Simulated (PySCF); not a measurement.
**Dipole polarisabilities along the alkali metals**

Calculated with PySCF 2.14 for the ground configurations, without spin-orbit coupling: coupled response for Hartree-Fock and DFT. Mean α in bohr³, C₆ of like pairs in atomic units.

```json
{"species": "Li [He] 2s1 (aug-cc-pCVTZ, non-relativistic)", "α UHF": "169.9", "α PBE": "141.9", "α PBE0": "146.6", "α recommended (Schwerdtfeger and Nagle)": "164.1", "C₆ UHF": "1478", "C₆ PBE": "1126", "C₆ PBE0": "1183"}
{"species": "K [Ar] 4s1 (aug-cc-pwCVTZ-X2C, spin-free X2C)", "α UHF": "408.2", "α PBE": "322.0", "α PBE0": "346.8", "α recommended (Schwerdtfeger and Nagle)": "289.7 ± 0.3", "C₆ UHF": "6431", "C₆ PBE": "4521", "C₆ PBE0": "5046"}
{"species": "Rb [Kr] 5s1 (aug-cc-pwCVTZ-X2C, spin-free X2C)", "α UHF": "481.8", "α PBE": "362.5", "α PBE0": "395.7", "α recommended (Schwerdtfeger and Nagle)": "319.8 ± 0.3", "C₆ UHF": "8512", "C₆ PBE": "5622", "C₆ PBE0": "6388"}
{"species": "Cs [Xe] 6s1 (aug-cc-pwCVTZ-X2C, spin-free X2C)", "α UHF": "661.9", "α PBE": "471.1", "α PBE0": "523.8", "α recommended (Schwerdtfeger and Nagle)": "400.9 ± 0.7", "C₆ UHF": "14030", "C₆ PBE": "8611", "C₆ PBE0": "10020"}
{"species": "Fr [Rn] 7s1 (aug-cc-pwCVTZ-X2C, spin-free X2C)", "α UHF": "529.5", "α PBE": "n/a", "α PBE0": "n/a", "α recommended (Schwerdtfeger and Nagle)": "317.8 ± 2.4", "C₆ UHF": "10640", "C₆ PBE": "n/a", "C₆ PBE0": "n/a"}
```

Hartree-Fock lacks correlation. All values carry a basis error.
